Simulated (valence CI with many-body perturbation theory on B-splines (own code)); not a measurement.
## Mt CV: calculated level list

Computed by valence CI with perturbative core correlation (CI+MBPT): three valence electrons over a frozen Dirac-Fock core [He], radial functions for each j: 11 s, 11 p, 9 d, 7 f, 5 g, 2 h, 1 i, with the one-electron correlation potential Σ1 (screened to all orders), the two-electron term Σ2, the three-electron term Σ3, Breit, model QED; selected single and double excitations, second order for the rest (own B-spline code, finite nucleus).

The last digits are not significant, and no measured levels were compared; by estimate large intervals hold to a few tenths of a per cent, small ones and those within an open d or f shell to about a per cent.

Levels 1 to 45 of 98, with energies above the lowest level, (2s^2 2p1/2) J=1/2. "Leading %" is the weight of the configuration and term that name the level; weights of strongly mixed levels are sums over their largest components and can fall short. In the jj column 3d3/2^4 stands for four electrons in 3d with j = 3/2.

| No. | Configuration | Term | J | E (eV) | Leading % | Second component | Leading jj |
| --- | --- | --- | --- | --- | --- | --- | --- |
| 1 | 2s²2p | ²P° | 1/2 | 0 | 100 |  | 2s^2 2p1/2 (100 %) |
| 2 | 2s2p² | ⁴P | 1/2 | 514 | 46 | 33 % 2s2p² ²S | 2s 2p1/2^2 (100 %) |
| 3 | 2s²2p | ²P° | 3/2 | 9830 | 99 |  | 2s^2 2p3/2 (99 %) |
| 4 | 2s2p² | ⁴P | 3/2 | 10168 | 89 | 7 % 2s2p² ²D | 2s 2p1/2 2p3/2 (100 %) |
| 5 | 2s2p² | ²D | 5/2 | 10204 | 66 | 34 % 2s2p² ⁴P | 2s 2p1/2 2p3/2 (100 %) |
| 6 | 2s2p² | ²D | 3/2 | 10349 | 60 | 40 % 2s2p² ²P | 2s 2p1/2 2p3/2 (100 %) |
| 7 | 2s2p² | ²P | 1/2 | 10355 | 67 | 33 % 2s2p² ⁴P | 2s 2p1/2 2p3/2 (100 %) |
| 8 | 2p³ | ²P° | 3/2 | 10866 | 50 | 27 % 2p³ ²D° | 2p1/2^2 2p3/2 (99 %) |
| 9 | 2s2p² | ⁴P | 5/2 | 20028 | 66 | 34 % 2s2p² ²D | 2s 2p3/2^2 (100 %) |
| 10 | 2s2p² | ²S | 1/2 | 20225 | 67 | 22 % 2s2p² ⁴P | 2s 2p3/2^2 (100 %) |
| 11 | 2s2p² | ²P | 3/2 | 20227 | 56 | 33 % 2s2p² ²D | 2s 2p3/2^2 (100 %) |
| 12 | 2p³ | ⁴S° | 3/2 | 20597 | 56 | 44 % 2p³ ²D° | 2p1/2 2p3/2^2 (100 %) |
| 13 | 2p³ | ²D° | 5/2 | 20610 | 100 |  | 2p1/2 2p3/2^2 (100 %) |
| 14 | 2p³ | ²P° | 1/2 | 20722 | 100 |  | 2p1/2 2p3/2^2 (100 %) |
| 15 | 2s²3s | ²S | 1/2 | 28604 | 98 |  | 2s^2 3s (98 %) |
| 16 | 2s²3p | ²P° | 1/2 | 28758 | 96 |  | 2s^2 3p1/2 (96 %) |
| 17 | 2s2p3s | ⁴P° | 1/2 | 28922 | 87 | 12 % 2s2p3s ²P° | 2s 2p1/2 3s (99 %) |
| 18 | 2s2p3s | ⁴P° | 3/2 | 28953 | 56 | 44 % 2s2p3s ²P° | 2s 2p1/2 3s (100 %) |
| 19 | 2s2p3s | ²P° | 1/2 | 29029 | 96 |  | 2s 2p1/2 3s (98 %) |
| 20 | 2s2p3p | ⁴D | 1/2 | 29045 | 72 | 22 % 2s2p3p ²P | 2s 2p1/2 3p1/2 (100 %) |
| 21 | 2s2p3p | ⁴D | 3/2 | 29073 | 38 | 36 % 2s2p3p ²D | 2s 2p1/2 3p1/2 (100 %) |
| 22 | 2s2p3p | ⁴P | 1/2 | 29189 | 44 | 32 % 2s2p3p ²S | 2s 2p1/2 3p1/2 (99 %) |
| 23 | 2p²3s | ⁴P | 1/2 | 29519 | 44 | 32 % 2p²3s ²S | 2p1/2^2 3s (98 %) |
| 24 | 2p²3p | ²P° | 1/2 | 29625 | 48 | 37 % 2p²3p ⁴D° | 2p1/2^2 3p1/2 (98 %) |
| 25 | 2p³ | ²P° | 3/2 | 30536 | 50 | 28 % 2p³ ²D° | 2p3/2^3 (100 %) |
| 26 | 2s²3p | ²P° | 3/2 | 31664 | 98 |  | 2s^2 3p3/2 (98 %) |
| 27 | 2s²3d | ²D | 3/2 | 31751 | 98 |  | 2s^2 3d3/2 (98 %) |
| 28 | 2s2p3p | ⁴P | 3/2 | 31980 | 33 | 26 % 2s2p3p ⁴D | 2s 2p1/2 3p3/2 (100 %) |
| 29 | 2s2p3p | ²D | 5/2 | 32014 | 43 | 40 % 2s2p3p ⁴D | 2s 2p1/2 3p3/2 (100 %) |
| 30 | 2s2p3p | ²D | 3/2 | 32026 | 43 | 26 % 2s2p3p ²P | 2s 2p1/2 3p3/2 (100 %) |
| 31 | 2s2p3p | ²P | 1/2 | 32032 | 44 | 22 % 2s2p3p ²S | 2s 2p1/2 3p3/2 (100 %) |
| 32 | 2s2p3d | ⁴F° | 3/2 | 32053 | 65 | 15 % 2s2p3d ²D° | 2s 2p1/2 3d3/2 (100 %) |
| 33 | 2s2p3d | ²F° | 5/2 | 32087 | 40 | 35 % 2s2p3d ⁴F° | 2s 2p1/2 3d3/2 (100 %) |
| 34 | 2s2p3d | ²P° | 3/2 | 32107 | 30 | 27 % 2s2p3d ²D° | 2s 2p1/2 3d3/2 (100 %) |
| 35 | 2s2p3d | ⁴D° | 1/2 | 32114 | 51 | 44 % 2s2p3d ²P° | 2s 2p1/2 3d3/2 (100 %) |
| 36 | 2s²3d | ²D | 5/2 | 32369 | 98 |  | 2s^2 3d5/2 (98 %) |
| 37 | 2p²3p | ²P° | 3/2 | 32552 | 36 | 18 % 2p²3p ⁴D° | 2p1/2^2 3p3/2 (97 %) |
| 38 | 2p²3d | ²D | 3/2 | 32620 | 44 | 31 % 2p²3d ⁴F | 2p1/2^2 3d3/2 (98 %) |
| 39 | 2s2p3d | ⁴P° | 5/2 | 32675 | 32 | 31 % 2s2p3d ⁴D° | 2s 2p1/2 3d5/2 (100 %) |
| 40 | 2s2p3d | ²F° | 7/2 | 32708 | 44 | 34 % 2s2p3d ⁴F° | 2s 2p1/2 3d5/2 (100 %) |
| 41 | 2s2p3d | ²F° | 5/2 | 32725 | 43 | 28 % 2s2p3d ²D° | 2s 2p1/2 3d5/2 (100 %) |
| 42 | 2s2p3d | ²P° | 3/2 | 32734 | 39 | 29 % 2s2p3d ²D° | 2s 2p1/2 3d5/2 (99 %) |
| 43 | 2p²3d | ²D | 5/2 | 33244 | 38 | 17 % 2p²3d ⁴D | 2p1/2^2 3d5/2 (98 %) |
| 44 | 2s²4s | ²S | 1/2 | 38197 | 98 |  | 2s^2 4s (98 %) |
| 45 | 2s²4p | ²P° | 1/2 | 38254 | 98 |  | 2s^2 4p1/2 (98 %) |

The ionisation energy to 2s² ¹S0 of the next ion comes out as 49351 eV (NIST: 49400 ± 600 eV (theoretical)). All 98 levels together are meant to be complete up to 40686 eV.

The run behind this took 92 s of wall time on one thread of Intel Xeon Platinum 8488C (Sapphire Rapids). The host was shared with other jobs.
